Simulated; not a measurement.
Geometry optimisation, DFT PBE-D3(BJ), scalar-relativistic, plane waves, PAW.

Input file:

```yaml
crystal:
  lattice:
    - [7.53, 0.0, 0.0]
    - [-3.765, 6.521171, 0.0]
    - [0.0, 0.0, 11.0]
  atoms:
    - { symbol: B, position: [0.0, 0.0, 0.0909091] }
    - { symbol: "N", position: [0.2222222, 0.1111111, 0.0909091] }
    - { symbol: B, position: [0.0, 0.3333333, 0.0909091] }
    - { symbol: "N", position: [0.2222222, 0.4444444, 0.0909091] }
    - { symbol: B, position: [0.0, 0.6666667, 0.0909091] }
    - { symbol: "N", position: [0.2222222, 0.7777778, 0.0909091] }
    - { symbol: B, position: [0.3333333, 0.0, 0.0909091] }
    - { symbol: "N", position: [0.5555556, 0.1111111, 0.0909091] }
    - { symbol: B, position: [0.3333333, 0.3333333, 0.0909091] }
    - { symbol: "N", position: [0.5555556, 0.4444444, 0.0909091] }
    - { symbol: B, position: [0.3333333, 0.6666667, 0.0909091] }
    - { symbol: "N", position: [0.5555556, 0.7777778, 0.0909091] }
    - { symbol: B, position: [0.6666667, 0.0, 0.0909091] }
    - { symbol: "N", position: [0.8888889, 0.1111111, 0.0909091] }
    - { symbol: B, position: [0.6666667, 0.3333333, 0.0909091] }
    - { symbol: "N", position: [0.8888889, 0.4444444, 0.0909091] }
    - { symbol: B, position: [0.6666667, 0.6666667, 0.0909091] }
    - { symbol: "N", position: [0.8888889, 0.7777778, 0.0909091] }
    - { symbol: B, position: [0.8666998, 0.9237572, 0.2263636], spin: 1.0 }
magnetization:
  spin_polarized: true
basis:
  ecutwfc: 420.0
kpoints:
  mp_grid: { grid: [2, 2, 1] }
hamiltonian:
  xc: pbe
  dispersion: d3bj
scf:
  occupations: { method: gaussian, width: 0.02 }
  lower_state_search: "off"
relax:
  f_tol: 0.03
  max_steps: 60
  adjacent_minimum: "off"
```

Run as:

```bash
$ dft run input.yaml --threads 2 --pin off --max-ram 5120MiB --backend cpu --events-out ev --progress --plain --runs-dir out
```

Where does it end, and by what steps?

It converged. Limits of this set-up: slab without dipole correction, a typed lattice constant that wasn't relaxed here. After 12 steps the energy has fallen by 0.939 eV; B19 moved furthest, 0.88 Å.

```json
{"step": "0", "energy less start (eV)": "0.0000", "largest force component (eV/Å)": "2.936", "accepted": "yes"}
{"step": "1", "energy less start (eV)": "-0.4956", "largest force component (eV/Å)": "1.436", "accepted": "yes"}
{"step": "2", "energy less start (eV)": "-0.6655", "largest force component (eV/Å)": "0.469", "accepted": "yes"}
{"step": "3", "energy less start (eV)": "-0.7286", "largest force component (eV/Å)": "0.176", "accepted": "yes"}
{"step": "4", "energy less start (eV)": "-0.7733", "largest force component (eV/Å)": "0.366", "accepted": "yes"}
{"step": "5", "energy less start (eV)": "-0.8298", "largest force component (eV/Å)": "0.375", "accepted": "yes"}
{"step": "6", "energy less start (eV)": "-0.8662", "largest force component (eV/Å)": "0.386", "accepted": "yes"}
{"step": "7", "energy less start (eV)": "-0.9022", "largest force component (eV/Å)": "0.512", "accepted": "yes"}
{"step": "8", "energy less start (eV)": "-0.8500", "largest force component (eV/Å)": "0.986", "accepted": "no"}
{"step": "9", "energy less start (eV)": "-0.9303", "largest force component (eV/Å)": "0.336", "accepted": "yes"}
{"step": "10", "energy less start (eV)": "-0.9360", "largest force component (eV/Å)": "0.146", "accepted": "yes"}
{"step": "11", "energy less start (eV)": "-0.9386", "largest force component (eV/Å)": "0.042", "accepted": "yes"}
{"step": "12", "energy less start (eV)": "-0.9388", "largest force component (eV/Å)": "0.012", "accepted": "yes"}
```

```xyz
19
Lattice="7.5300 0.0000 0.0000 -3.7650 6.5212 0.0000 0.0000 0.0000 11.0000" Properties=species:S:1:pos:R:3
B -0.038 0.090 1.314
N 1.231 0.766 1.002
B -1.292 2.197 0.942
N -0.038 2.930 0.964
B -2.517 4.347 0.984
N -1.294 5.100 0.991
B 2.468 0.041 0.966
N 3.727 0.753 0.904
B 1.216 2.197 0.940
N 2.471 2.923 0.890
B -0.038 4.371 0.975
N 1.218 5.100 0.991
B 4.986 0.041 0.967
N 6.223 0.766 1.005
B 3.727 2.198 0.896
N 4.983 2.923 0.891
B 2.441 4.348 0.983
N 3.727 5.065 1.160
B 3.732 5.517 2.725
```

Whether the end is a true minimum wasn't checked by a vibrational analysis.

The run took 60 s on 2 threads of AMD EPYC 9R14 (Zen 4), with other jobs on the host, peak memory 0.95 GiB.
